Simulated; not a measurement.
These are PBE-D3(BJ)/def2-SVP run with values and carry that method's errors. Gas-phase values, no solvent. One relaxed conformer stands for a flexible species; it need not be the lowest.  In the def2 sets, heavy atoms carry core potentials.

Reference species: football cage [(HSn)11(methylSn)O14(OH)6]2+, five-coordinate site (charge +2, multiplicity 1).

| Property | Value |
|---|---|
| vertical electron affinity (Delta-SCF) | 6.77 eV |
| HOMO–LUMO gap | 3.81 eV |

Changed species: football cage [(HSn)11(n-butylSn)O14(OH)6]2+, five-coordinate site (Y = n-butyl; the reference has Y = methyl).

Task: Predict the effect on the vertical electron affinity (Delta-SCF) and HOMO–LUMO gap.

Result: the vertical electron affinity (Delta-SCF) drops by 0.06 eV, to 6.71 eV; the HOMO–LUMO gap drops by 0.36 eV, to 3.45 eV.
